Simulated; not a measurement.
Starting geometry of a relaxation: H8O3Si3 (intended: SMILES O[SiH2]O[SiH2]O[SiH3]), positions of O1 and Si6 exchanged.

```xyz
14

O     -2.9328    -0.4540     0.0357
Si     2.5448     0.0436     0.0448
O      1.2625    -0.7782    -0.7587
Si    -0.1938    -0.2563    -0.0045
O     -1.5262    -1.0285    -0.7711
Si     2.5312     1.7091    -0.3747
H      2.6016     1.7184    -1.3624
H      2.4364    -0.1053     1.5059
H      3.8244    -0.5445    -0.3781
H     -0.3255     1.2051    -0.1422
H     -0.1674    -0.6215     1.4230
H     -2.8901    -0.8189     1.4611
H     -4.1198    -1.0756    -0.5693
H     -3.0454     1.0065    -0.1097
```
Charge 0, spin multiplicity 1.

Calculation: PBE0/def2-TZVP, restricted as run.

After 58 energy evaluations the energy has fallen by 513.6 kcal/mol and it ends as a complex of H6O2Si3 + H2O (closest contact O1···H13 1.8 Å). Against the start: Newly counted as bonds: O1–H12 (1.47 → 0.96 Å), O1–H14 (1.47 → 0.96 Å), O5–H13 (2.60 → 0.98 Å), Si6–H10 (2.91 → 1.66 Å). The end point (C1): very flat minimum (lowest mode 13 cm⁻¹; its symmetry is not resolved).

Final geometry:
```xyz
14

O     -3.6041    -0.1814    -0.2110
Si     2.8131    -0.2050    -0.0248
O      1.5107    -1.2189     0.3645
Si     0.1511    -0.3503     0.4873
O     -0.9364    -0.6435    -0.6575
Si     1.6940     1.8719    -0.3384
H      0.9749     1.2114    -1.5096
H      3.7846    -0.3040     1.1004
H      3.5031    -0.7278    -1.2369
H      0.5002     1.2487     0.6358
H     -0.4498    -0.4605     1.8392
H     -4.0776    -0.3442     0.6080
H     -1.8851    -0.5144    -0.4682
H     -3.9789     0.6178    -0.5891
```

Another start of this set ends 86.3 kcal/mol lower at this level (the intended structure, SMILES O[SiH2]O[SiH2]O[SiH3]; C1). Distances between the pieces and their soft modes are only loosely converged. Bonds are judged by distance (1.2 times the sum of covalent radii, 1.32 for bridging hydrogen, 1.5 where pieces are held stiffly; atoms across a flat four-ring of two O, N, S or halogen bridges, and doubly bridged s-block atoms, are not joined).
